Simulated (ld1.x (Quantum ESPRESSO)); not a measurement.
# curium: PAW pseudisation with PBEsol, fully relativistic reference atom.

The input file (ld1.x (Quantum ESPRESSO) 7.5):

```
&input
   title='Cm', zed=96., rel=2, dft='PBESOL', iswitch=3,
   config='[Rn] 5f7 6d0 7s0 7p0', rel_dist='average',
   nld=7, rlderiv=3.60, eminld=-6.0, emaxld=5.0, deld=0.02
 /
 &inputp
   pseudotype=3, lpaw=.true., tm=.true., lloc=-1, rcloc=1.30,
   nlcc=.true., new_core_ps=.true.,
   which_augfun='BESSEL', rmatch_augfun=0.65,
   file_pseudopw='Cm.UPF', file_wfcaegen='ae.wfc', file_wfcncgen='nc.wfc', file_beta='beta', file_chi='chi', file_wfcusgen='us.wfc'
 /
8
7S  1  0   0.00   0.00  2.25  2.95  0.0
7S  1  0   0.00   0.05  2.25  2.95  0.0
6P  2  1   6.00   0.00  2.25  2.70  0.0
7P  3  1   0.00   0.00  2.25  2.70  0.0
6D  3  2   0.00   0.00  3.05  3.30  0.0
6D  3  2   0.00  -0.20  3.05  3.30  0.0
5F  4  3   7.00   0.00  0.90  1.05  0.0
5F  4  3   0.00  -0.65  0.90  1.05  0.0
 &test
   configts(1)='5f7 6p6 6d0 7s0 7p0'
 /
```

Command:

```bash
ld1.x < Cm.in > Cm.out
```

Resulting log (shortened: banner, matrices, multipoles, cross overlaps and the repeated all-electron block are left out):

```
Program LD1 v.7.5
     --------------------------- All-electron run ----------------------------

     Cm
     dirac relativistic calculation

     atomic number is 96.00
     dft =PBESOL   lsd =0 sic =0 latt =0  beta=0.20 tr2=1.0E-14
     Exchange-correlation= PBESOL
                           (   1   4  10   8   0   0   0)
     mesh =1295 r(mesh) = 100.54967 a.u. xmin = -7.00 dx = 0.01250
     1 Ry =  13.60569312 eV, c = 137.03599908

     n l j   nl                  e(Ry)          e(Ha)          e(eV)
     Spin orbit split results
     1 0 0.5 1S 1( 2.00)     -9453.8653     -4726.9327   -128626.3907
     2 0 0.5 2S 1( 2.00)     -1796.2379      -898.1190    -24439.0617
     2 1 0.5 2P 1( 2.00)     -1733.8447      -866.9224    -23590.1592
     2 1 1.5 2P 1( 4.00)     -1385.3002      -692.6501    -18847.9689
     3 0 0.5 3S 1( 2.00)      -461.0510      -230.5255     -6272.9181
     3 1 0.5 3P 1( 2.00)      -432.8105      -216.4052     -5888.6863
     3 1 1.5 3P 1( 4.00)      -351.5945      -175.7973     -4783.6874
     4 0 0.5 4S 1( 2.00)      -121.8415       -60.9207     -1657.7377
     4 1 0.5 4P 1( 2.00)      -108.9874       -54.4937     -1482.8486
     4 1 1.5 4P 1( 4.00)       -87.3508       -43.6754     -1188.4678
     3 2 1.5 3D 1( 4.00)      -307.8739      -153.9369     -4188.8374
     3 2 2.5 3D 1( 6.00)      -291.8220      -145.9110     -3970.4400
     5 0 0.5 5S 1( 2.00)       -29.1240       -14.5620      -396.2523
     5 1 0.5 5P 1( 2.00)       -23.9761       -11.9881      -326.2117
     5 1 1.5 5P 1( 4.00)       -18.5753        -9.2877      -252.7302
     4 2 1.5 4D 1( 4.00)       -67.1973       -33.5986      -914.2657
     4 2 2.5 4D 1( 6.00)       -63.2821       -31.6410      -860.9965
     6 0 0.5 6S 1( 2.00)        -5.8630        -2.9315       -79.7698
     5 2 1.5 5D 1( 4.00)       -11.0863        -5.5431      -150.8364
     5 2 2.5 5D 1( 6.00)       -10.2810        -5.1405      -139.8800
     4 3 2.5 4F 1( 6.00)       -36.7368       -18.3684      -499.8300
     4 3 3.5 4F 1( 8.00)       -35.6796       -17.8398      -485.4458
     6 1 0.5 6P 1( 2.00)        -4.3326        -2.1663       -58.9483
     6 1 1.5 6P 1( 4.00)        -3.4332        -1.7166       -46.7110
     5 3 2.5 5F 1( 3.00)        -2.2988        -1.1494       -31.2768
     5 3 3.5 5F 1( 4.00)        -2.1941        -1.0970       -29.8516
     6 2 1.5 6D 1( 0.00)        -1.7371        -0.8685       -23.6343
     6 2 2.5 6D 1( 0.00)        -1.6632        -0.8316       -22.6286
     7 0 0.5 7S 1( 0.00)        -1.6965        -0.8483       -23.0827
     7 1 0.5 7P 1( 0.00)        -1.3286        -0.6643       -18.0767
     7 1 1.5 7P 1( 0.00)        -1.1707        -0.5853       -15.9278
     Averaged results
     1 0     1S 1( 2.00)     -9453.8653     -4726.9327   -128626.3907
     2 0     2S 1( 2.00)     -1796.2379      -898.1190    -24439.0617
     2 1     2P 1( 6.00)     -1501.4817      -750.7408    -20428.6990
     3 0     3S 1( 2.00)      -461.0510      -230.5255     -6272.9181
     3 1     3P 1( 6.00)      -378.6665      -189.3333     -5152.0204
     4 0     4S 1( 2.00)      -121.8415       -60.9207     -1657.7377
     4 1     4P 1( 6.00)       -94.5630       -47.2815     -1286.5947
     3 2     3D 1(10.00)      -298.2427      -149.1214     -4057.7990
     5 0     5S 1( 2.00)       -29.1240       -14.5620      -396.2523
     5 1     5P 1( 6.00)       -20.3756       -10.1878      -277.2240
     4 2     4D 1(10.00)       -64.8482       -32.4241      -882.3042
     6 0     6S 1( 2.00)        -5.8630        -2.9315       -79.7698
     5 2     5D 1(10.00)       -10.6031        -5.3016      -144.2626
     4 3     4F 1(14.00)       -36.1327       -18.0664      -491.6105
     6 1     6P 1( 6.00)        -3.7330        -1.8665       -50.7901
     5 3     5F 1( 7.00)        -2.2389        -1.1195       -30.4624
     6 2     6D 1( 0.00)        -1.6927        -0.8464       -23.0309
     7 0     7S 1( 0.00)        -1.6965        -0.8483       -23.0827
     7 1     7P 1( 0.00)        -1.2233        -0.6117       -16.6441

     final scf error:  2.6E-15 reached in  35 iterations

     Etot =  -62714.906698 Ry,  -31357.453349 Ha, -853279.774777 eV

     Ekin =   78975.928179 Ry,   39487.964090 Ha, 1074522.242912 eV
     Encl = -163721.779368 Ry,  -81860.889684 Ha,-2227548.287625 eV
     Eh   =   23051.655029 Ry,   11525.827514 Ha,  313633.744299 eV
     Exc  =   -1020.710539 Ry,    -510.355270 Ha,  -13887.474363 eV

     normalization and overlap integrals

     s(1S/1S) =  1.000000  <r> =   0.0128  <r2> =    0.0002  r(max) =   0.0075
     s(2S/2S) =  1.000000  <r> =   0.0528  <r2> =    0.0034  r(max) =   0.0450
     s(2P/2P) =  1.000000  <r> =   0.0425  <r2> =    0.0023  r(max) =   0.0325
     s(2P/2P) =  1.000000  <r> =   0.0533  <r2> =    0.0035  r(max) =   0.0417
     s(3S/3S) =  1.000000  <r> =   0.1379  <r2> =    0.0219  r(max) =   0.1285
     s(3P/3P) =  1.000000  <r> =   0.1292  <r2> =    0.0196  r(max) =   0.1192
     s(3P/3P) =  1.000000  <r> =   0.1486  <r2> =    0.0257  r(max) =   0.1368
     s(4S/4S) =  1.000000  <r> =   0.2985  <r2> =    0.1007  r(max) =   0.2860
     s(4P/4P) =  1.000000  <r> =   0.2962  <r2> =    0.1000  r(max) =   0.2824
     s(4P/4P) =  1.000000  <r> =   0.3338  <r2> =    0.1266  r(max) =   0.3161
     s(3D/3D) =  1.000000  <r> =   0.1278  <r2> =    0.0192  r(max) =   0.1052
     s(3D/3D) =  1.000000  <r> =   0.1334  <r2> =    0.0208  r(max) =   0.1106
     s(5S/5S) =  1.000000  <r> =   0.6134  <r2> =    0.4209  r(max) =   0.5831
     s(5P/5P) =  1.000000  <r> =   0.6350  <r2> =    0.4529  r(max) =   0.5979
     s(5P/5P) =  1.000000  <r> =   0.7149  <r2> =    0.5738  r(max) =   0.6691
     s(4D/4D) =  1.000000  <r> =   0.3288  <r2> =    0.1245  r(max) =   0.3044
     s(4D/4D) =  1.000000  <r> =   0.3398  <r2> =    0.1328  r(max) =   0.3121
     s(6S/6S) =  1.000000  <r> =   1.3423  <r2> =    2.0110  r(max) =   1.2345
     s(5D/5D) =  1.000000  <r> =   0.7897  <r2> =    0.7083  r(max) =   0.7212
     s(5D/5D) =  1.000000  <r> =   0.8174  <r2> =    0.7589  r(max) =   0.7395
     s(4F/4F) =  1.000000  <r> =   0.3250  <r2> =    0.1232  r(max) =   0.2653
     s(4F/4F) =  1.000000  <r> =   0.3304  <r2> =    0.1272  r(max) =   0.2686
     s(6P/6P) =  1.000000  <r> =   1.4873  <r2> =    2.4806  r(max) =   1.3306
     s(6P/6P) =  1.000000  <r> =   1.7159  <r2> =    3.2991  r(max) =   1.5268
     s(5F/5F) =  1.000000  <r> =   1.1865  <r2> =    1.7013  r(max) =   0.9145
     s(5F/5F) =  1.000000  <r> =   1.2187  <r2> =    1.7985  r(max) =   0.9260
     s(6D/6D) =  1.000000  <r> =   2.3457  <r2> =    6.2442  r(max) =   1.9851
     s(6D/6D) =  1.000000  <r> =   2.4376  <r2> =    6.7359  r(max) =   2.0868
     s(7S/7S) =  1.000000  <r> =   3.0843  <r2> =   10.5531  r(max) =   2.8524
     s(7P/7P) =  1.000000  <r> =   3.5476  <r2> =   13.9787  r(max) =   3.2728
     s(7P/7P) =  1.000000  <r> =   3.9580  <r2> =   17.3898  r(max) =   3.7086

     ------------------------ End of All-electron run ------------------------

     --------------------- Generating PAW atomic setup --------------------

      Generating local potential from pseudized AE potential:
      Matching radius rcloc =   1.3000

      Local pseudo, rcloc= 1.298 Estimated cut-off energy=    14.41 Ry

      Computing core charge for nlcc:

       r > 1.00 : true rho core
      Core charge pseudized with two Bessel functions
      Integrated core pseudo-charge :  29.51

     Fully relativistic calculation: |psi|^2

     Wfc 7S LC norm =  0.99992688 SC norm =  0.00007151 missing  0.00000160
     Speed at rcutus      0.576 a.u.,  v/c =  0.004205,  (v/c)^2 =  0.00001768

     Wfc 6P LC norm =  0.99971350 SC norm =  0.00028650 missing  0.00000001
     Speed at rcutus      0.313 a.u.,  v/c =  0.002283,  (v/c)^2 = -0.00000521

     Wfc 6P LC norm =  0.99978515 SC norm =  0.00021480 missing  0.00000006
     Speed at rcutus      0.315 a.u.,  v/c =  0.002301,  (v/c)^2 = -0.00000529

     Wfc 7P LC norm =  0.99994340 SC norm =  0.00005617 missing  0.00000043
     Speed at rcutus      0.660 a.u.,  v/c =  0.004819,  (v/c)^2 =  0.00002322

     Wfc 7P LC norm =  0.99995250 SC norm =  0.00004377 missing  0.00000374
     Speed at rcutus      0.496 a.u.,  v/c =  0.003620,  (v/c)^2 =  0.00001310

     Wfc 6D LC norm =  0.99988957 SC norm =  0.00011034 missing  0.00000009
     Speed at rcutus      0.278 a.u.,  v/c =  0.002029,  (v/c)^2 =  0.00000412

     Wfc 6D LC norm =  0.99989785 SC norm =  0.00010085 missing  0.00000130
     Speed at rcutus      0.322 a.u.,  v/c =  0.002348,  (v/c)^2 =  0.00000551

     Wfc 5F LC norm =  0.99957221 SC norm =  0.00042779 missing  0.00000000
     Speed at rcutus      3.364 a.u.,  v/c =  0.024548,  (v/c)^2 =  0.00060259

     Wfc 5F LC norm =  0.99959170 SC norm =  0.00040825 missing  0.00000005
     Speed at rcutus      3.358 a.u.,  v/c =  0.024504,  (v/c)^2 =  0.00060043
      Wfc-us  7S rcutus= 2.961  Estimated cut-off energy=     5.18 Ry
      Wfc-us  7S rcutus= 2.961  Estimated cut-off energy=     8.19 Ry
      Wfc-us  6P rcutus= 2.680  Estimated cut-off energy=    12.41 Ry
      Wfc-us  6P rcutus= 2.680  Estimated cut-off energy=    12.04 Ry
      Wfc-us  7P rcutus= 2.680  Estimated cut-off energy=     9.54 Ry
      Wfc-us  7P rcutus= 2.680  Estimated cut-off energy=    22.44 Ry
      Wfc-us  6D rcutus= 3.273  Estimated cut-off energy=    11.17 Ry
      Wfc-us  6D rcutus= 3.273  Estimated cut-off energy=    11.11 Ry
      Wfc-us  6D rcutus= 3.273  Estimated cut-off energy=    20.22 Ry
      Wfc-us  6D rcutus= 3.273  Estimated cut-off energy=    19.95 Ry
      Wfc-us  5F rcutus= 1.063  Estimated cut-off energy=   136.79 Ry
      Wfc-us  5F rcutus= 1.063  Estimated cut-off energy=   136.52 Ry
      Wfc-us  5F rcutus= 1.063  Estimated cut-off energy=   141.16 Ry
      Wfc-us  5F rcutus= 1.063  Estimated cut-off energy=   140.41 Ry

     Required augmentation: BESSEL   radius:    0.650000
     Suggested rho cutoff for augmentation: 363.05 Ry

     Estimated PAW energy =-1136.832209 Ryd

     ------------------- End of pseudopotential generation -------------------

     Computing logarithmic derivative in   3.59456
     Computing logarithmic derivative in   3.59456
     Computing the partial wave expansion
     R is outside the sphere for l=    0 j= 0.50
     R is outside the sphere for l=    0 j= 0.50
     R is outside the sphere for l=    1 j= 0.50
     R is outside the sphere for l=    1 j= 0.50
     R is outside the sphere for l=    1 j= 1.50
     R is outside the sphere for l=    1 j= 1.50
     R is outside the sphere for l=    2 j= 1.50
     R is outside the sphere for l=    2 j= 1.50
     R is outside the sphere for l=    2 j= 2.50
     R is outside the sphere for l=    2 j= 2.50
     R is outside the sphere for l=    3 j= 2.50
     R is outside the sphere for l=    3 j= 2.50
     R is outside the sphere for l=    3 j= 3.50
     R is outside the sphere for l=    3 j= 3.50

     ---------------------- Testing the pseudopotential ----------------------

     Cm
     dirac relativistic calculation

     atomic number is 96.00   valence charge is 16.00
     dft = SLA  PW   PSX  PSC   lsd =0 sic =0 latt =0  beta=0.20 tr2=1.0E-14
     mesh =1295 r(mesh) = 100.54967 xmin = -7.00 dx = 0.01250

     n l  j  nl             e AE (Ry)       e PS (Ry)    De AE-PS (Ry)
     4 3 2.5 5F   1( 3.00)       -2.29880       -2.29873       -0.00007
     4 3 3.5 5F   1( 4.00)       -2.19405       -2.19408        0.00003
     2 1 0.5 6P   1( 2.00)       -4.33262       -4.33262        0.00000
     2 1 1.5 6P   1( 4.00)       -3.43319       -3.43319        0.00000
     3 2 1.5 6D   1( 0.00)       -1.73709       -1.73709        0.00000
     3 2 2.5 6D   1( 0.00)       -1.66317       -1.66317        0.00000
     1 0 0.5 7S   1( 0.00)       -1.69654       -1.69655        0.00000
     3 1 0.5 7P   1( 0.00)       -1.32862       -1.32861       -0.00000
     3 1 1.5 7P   1( 0.00)       -1.17067       -1.17067        0.00000

     eps = 8.7E-15  iter =  4

     Etot =  -62714.906698 Ry,  -31357.453349 Ha, -853279.774777 eV
     Etotps = -1136.832097 Ry,    -568.416049 Ha,  -15467.388649 eV

     Ekin =     339.047497 Ry,     169.523748 Ha,    4612.976198 eV
     Encl =    -563.647551 Ry,    -281.823776 Ha,   -7668.815611 eV
     Ehrt =     108.478513 Ry,      54.239256 Ha,    1475.925354 eV
     Ecxc =   -1020.710556 Ry,    -510.355278 Ha,  -13887.474590 eV
     (Ecc =     -87.951505 Ry,     -43.975752 Ha,   -1196.641186 eV)

     ---------------------- End of pseudopotential test ----------------------
```

Generation and configuration tests took about 2.4 s on one core of a shared server CPU.

Transferability test of the new file with ld1.x, input:

```
&input
   title='Cm', zed=96., rel=2, dft='PBESOL', iswitch=2,
   config='[Rn] 5f7 6d0 7s0 7p0', rel_dist='average'
 /
 &test
   file_pseudo='Cm.UPF', nconf=8,
   configts(1)='5f7 6p6 6d0 7s0 7p0',
   configts(2)='5f7 6p6 6d1 7s2 7p0',
   configts(3)='5f7 6p6 6d1 7s1 7p0',
   configts(4)='5f7 6p6 6d1 7s0 7p0',
   configts(5)='5f6 6p6 6d1 7s2 7p0',
   configts(6)='5f7 6p6 6d0 7s2 7p1',
   configts(7)='5f6 6p6 6d2 7s1 7p0',
   configts(8)='5f7 6p6 6d1 7s0 7p1'
 /
```

```bash
ld1.x < Cm.test.in > Cm.test.out
```

Pseudopotential blocks of its output, shortened (energy terms left out):

```
     ---------------------- Testing the pseudopotential ----------------------

     n l  j  nl             e AE (Ry)       e PS (Ry)    De AE-PS (Ry)
     4 3 2.5 5F   1( 3.00)       -2.29880       -2.29873       -0.00007
     4 3 3.5 5F   1( 4.00)       -2.19405       -2.19408        0.00003
     2 1 0.5 6P   1( 2.00)       -4.33262       -4.33262        0.00000
     2 1 1.5 6P   1( 4.00)       -3.43319       -3.43319        0.00000
     3 2 1.5 6D   1( 0.00)       -1.73709       -1.73709        0.00000
     3 2 2.5 6D   1( 0.00)       -1.66317       -1.66317        0.00000
     1 0 0.5 7S   1( 0.00)       -1.69654       -1.69655        0.00000
     3 1 0.5 7P   1( 0.00)       -1.32862       -1.32861       -0.00000
     3 1 1.5 7P   1( 0.00)       -1.17067       -1.17067        0.00000

     eps = 5.7E-15  iter =  4

     Etot =  -62714.906698 Ry,  -31357.453349 Ha, -853279.774773 eV
     Etotps = -1136.832097 Ry,    -568.416049 Ha,  -15467.388650 eV

     ---------------------- End of pseudopotential test ----------------------
```

The test run then stopped with an error in new_paw_hamiltonian: “negative rho”.
